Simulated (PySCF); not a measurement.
**Electric field gradients and quadrupole coupling constants**

Species: C6H2F3OP.
Geometry (GFN2-xTB, Å), atoms numbered from 1 in this order:
```xyz
13
C6H2F3OP angstrom
C      3.1408   -1.4879    0.2857
C      2.1703   -0.8003    0.1209
C      1.0432    0.0221   -0.0732
C      1.0360    1.3917   -0.1414
P     -0.5884    2.0153   -0.3976
C     -1.1083    0.3771   -0.3873
C     -2.5031   -0.1038   -0.5658
F     -2.9724   -0.7874    0.4915
F     -2.6530   -0.9119   -1.6292
F     -3.3274    0.9373   -0.7506
O     -0.1563   -0.5554   -0.2093
H      3.9910   -2.0860    0.4287
H      1.9234    1.9895   -0.0514
```

Field gradients from the PBE0/pcSseg-1 density (PySCF, non-relativistic), principal values in atomic units, ordered |Vxx| ≤ |Vyy| ≤ |Vzz|:

```json
{"atom": "O11", "Vxx": "-0.7224", "Vyy": "-0.7703", "Vzz": "1.4927"}
```

**Question.** Find the asymmetry η = (Vxx − Vyy)/Vzz and the couplings χ = eQV/h (234.96 MHz × Q in barn × V in au), with Q(17O) = −0.0256 b.

**Answer.** 
```tsv
atom	environment	nucleus	η	χzz (MHz)	χxx (MHz)	χyy (MHz)
O11	furan-type oxygen	17O	0.03	-8.98	4.35	4.63
```

The gradient is axial or nearly so (η below 0.05) at O11. The tensor is traceless: Vxx + Vyy + Vzz = 0.

**Question.** What is Vzz at O11 in SI units (1 au = 9.71736 × 10²¹ V/m²)?

**Answer.** 1.4927 au = 14.505 × 10²¹ V/m².

**Question.** What couplings would deuterons (Q(2H) = 0.00286 b) have in place of the hydrogens, at this geometry?

**Answer.** 
```json
{"atom": "H12", "bonded to": "C1", "bond length (Å)": "1.049", "Vzz (au)": "0.3930", "η": "0.01", "χzz (kHz)": "264"}
{"atom": "H13", "bonded to": "C4", "bond length (Å)": "1.074", "Vzz (au)": "0.3417", "η": "0.06", "χzz (kHz)": "230"}
```

Isolated species at its GFN2-xTB geometry, gas phase. GFN2-xTB bond lengths can be off by several hundredths of an ångström, more for odd bonds, and the gradients follow them. These gradients aren't converged with respect to the basis.

These values come from a run that also computed NMR shieldings. Cost: about 90 s of CPU time on one thread; the machine was shared, so the figure is rough.
